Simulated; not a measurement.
Consider the formal exchange of groups at the Si–C bond: `Cl[Si](Cl)(c1ccccc1)c1ccccc1` + CH₄ → `C[Si](Cl)(Cl)c1ccccc1` + `c1ccccc1`.

Calculated with an electronic-structure code (gas phase, PBE0-D4/def2-TZVP geometries, no zero-point term in ΔE). CCSD(T)/CBS adds triple-zeta CCSD(T) − MP2 to the extrapolated MP2 energy (def2 sets, frozen cores). This one scheme is used for every species. DFT in def2-TZVPP. B3LYP here is the variant with VWN-RPA as its local correlation; programs differ in this. HSE06 is defined as in plane-wave codes. One conformer a species, not always the lowest.

`Cl[Si](Cl)(c1ccccc1)c1ccccc1`:

Z-matrix (Å, degrees):
```
Si
C 1 1.853
Cl 1 2.055 2 109.6
C 1 1.852 2 112.6 3 121.2
Cl 1 2.055 2 109.5 3 -117.3
C 2 1.395 1 121.0 3 147.2
C 2 1.396 1 120.2 3 -36.7
C 4 1.396 1 121.1 2 -176.5
C 4 1.395 1 120.1 2 3.8
C 6 1.386 2 120.7 1 176.2
H 6 1.085 2 119.9 1 -4.4
C 7 1.386 2 120.7 1 -176.2
H 7 1.085 2 119.9 1 4.4
C 8 1.384 4 120.6 1 -179.6
H 8 1.085 4 119.9 1 0.4
C 9 1.388 4 120.6 1 179.7
H 9 1.085 4 119.9 1 -0.4
C 10 1.387 6 120.0 2 -0.0
H 10 1.084 6 119.9 2 179.7
H 12 1.084 7 119.9 2 -179.7
C 14 1.389 8 120.0 4 -0.0
H 14 1.084 8 120.0 4 -180.0
H 16 1.084 9 119.9 4 179.9
H 18 1.084 10 120.0 6 179.8
H 21 1.084 14 119.9 8 -180.0
```

CH₄:

Cartesian coordinates in Å:
```
C 0.000 0.000 0.000
H 0.729 -0.337 0.737
H -0.143 1.076 0.095
H -0.949 -0.509 0.169
H 0.363 -0.231 -1.001
```

`C[Si](Cl)(Cl)c1ccccc1`:

Cartesian coordinates in Å:
```
C 2.037 0.177 2.127
Si 0.641 -0.884 1.539
Cl -0.754 -1.054 3.041
Cl 1.347 -2.781 1.175
C -0.197 -0.251 0.012
C 0.245 0.918 -0.607
C -0.379 1.394 -1.751
C -1.454 0.705 -2.289
C -1.906 -0.461 -1.684
C -1.281 -0.934 -0.542
H 2.816 0.246 1.365
H 2.474 -0.259 3.028
H 1.683 1.182 2.367
H 1.085 1.468 -0.197
H -0.026 2.304 -2.222
H -1.944 1.075 -3.183
H -2.746 -1.000 -2.104
H -1.642 -1.845 -0.076
```

`c1ccccc1`:

Cartesian coordinates in Å:
```
C -0.743 -0.010 -1.172
C -1.383 0.095 0.055
C -0.640 0.105 1.227
C 0.743 0.010 1.172
C 1.383 -0.095 -0.055
C 0.640 -0.105 -1.227
H -1.324 -0.017 -2.087
H -2.464 0.169 0.098
H -1.140 0.187 2.185
H 1.324 0.017 2.087
H 2.464 -0.169 -0.098
H 1.140 -0.187 -2.185
```

| level | ΔE (kJ/mol) |
| --- | --- |
| B3LYP-D4 | 11.1 |
| r2SCAN0-D4 | 4.5 |
| HSE06-D4 | 7.1 |
| ωB97M-V | 4.4 |
| B2PLYP | 3.1 |
| r2SCANh | -0.2 |
| r2SCAN0 | -1.2 |
| LC-ωPBE | -5.2 |

Q: What does CCSD(T)/CBS give? (Best estimate.)

A: The calculation gave: +7.5 kJ/mol. The listed levels differ from it by 3.6, -3.0, -0.4, -3.1, -4.4, -7.7, -8.7, -12.7 kJ/mol.

Largest T1 diagnostic among the species: 0.010.

The D4 term adds +16.7 kJ/mol with B3LYP and +10.8 kJ/mol with PBE0; it sums over pairs of atoms, weighted by their polarisabilities, and B3LYP, whose exchange is more repulsive, gets the larger term. In def2-TZVPP, CCSD(T) changes the Hartree–Fock value by +20.5 kJ/mol (the triples alone add +5.4 kJ/mol) and MP2 changes it by +28.5 kJ/mol.

CCSD(T)/CBS has its own doubt, a few kJ/mol and more with outer-core shells, so smaller differences from it don't rank the levels.

Wall-clock times of runs on species here (5 to 25 atoms): PBE0-D4/def2-TZVP vibrational analysis, 1.7 s on 2 threads; LC-wPBE/def2-TZVPP single point (3 runs), 2.6 to 3.5 s each on 4 to 11 threads, plus one NVIDIA H100 GPU for 2 of the runs; r2SCAN0-D4/def2-TZVPP single point (4 runs), 0.5 to 6 s each on 2 to 11 threads, plus one NVIDIA H100 GPU for 2 of the runs; B97M-V/def2-TZVPP single point (4 runs), 1 to 10 s each on 2 to 11 threads, plus one NVIDIA H100 GPU for 2 of the runs; wB97M-V/def2-TZVPP single point (4 runs), 0.9 to 11 s each on 2 to 11 threads, plus one NVIDIA H100 GPU for 2 of the runs; CCSD(T)/def2-TZVPP single point (4 runs), 0.55 s to 3.4 min each on 2 to 11 threads, plus one NVIDIA H100 GPU for 2 of the runs. They ran on AMD EPYC 7R13 or Arm Neoverse V1 (where recorded). Some hosts and some GPUs were shared, so the times are rough. The program was a development build.
